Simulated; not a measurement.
All-electron atom: Se+ in [Ar] 3d10 4s2 4p3 (the NIST ground configuration). All-electron calculation, non-relativistic Kohn-Sham, PBE, spin-polarised, spherical densities, point nucleus; open shells are filled with parallel spins first. Program: a radial shooting solver on a logarithmic mesh with Libxc functionals.

Unscreened Slater integrals over Kohn-Sham orbitals (hartree). They are taken over the spin-up orbitals.

| integral | value |
|---|---|
| F0(4p,4p) | 0.42889 |
| F2(4p,4p) | 0.22520 |
| F0(4p,4s) | 0.46300 |
| G1(4p,4s) | 0.30823 |
| F0(4p,3d) | 0.55883 |
| F2(4p,3d) | 0.11071 |
| G1(4p,3d) | 0.037729 |
| G3(4p,3d) | 0.034071 |
| F0(4p,3p) | 0.56121 |
| F2(4p,3p) | 0.10349 |
| G0(4p,3p) | 0.025006 |
| G2(4p,3p) | 0.028846 |
| F0(4s,4s) | 0.50798 |
| F0(4s,3d) | 0.64869 |
| G2(4s,3d) | 0.054623 |
| F0(4s,3p) | 0.65229 |
| G1(4s,3p) | 0.041471 |
| F0(3d,3d) | 1.4637 |
| F2(3d,3d) | 0.69481 |
| F4(3d,3d) | 0.43588 |
| F0(3d,3p) | 1.4841 |
| F2(3d,3p) | 0.70978 |
| G1(3d,3p) | 0.86006 |
| G3(3d,3p) | 0.53149 |
| F0(3p,3p) | 1.5192 |
| F2(3p,3p) | 0.76176 |

Derived for the open shells (J is the average intra-shell exchange parameter used in DFT+U). 4p: J = F2/5 = 0.04504 hartree.

The run behind this took 0.16 s of wall time on one thread (processor not recorded).
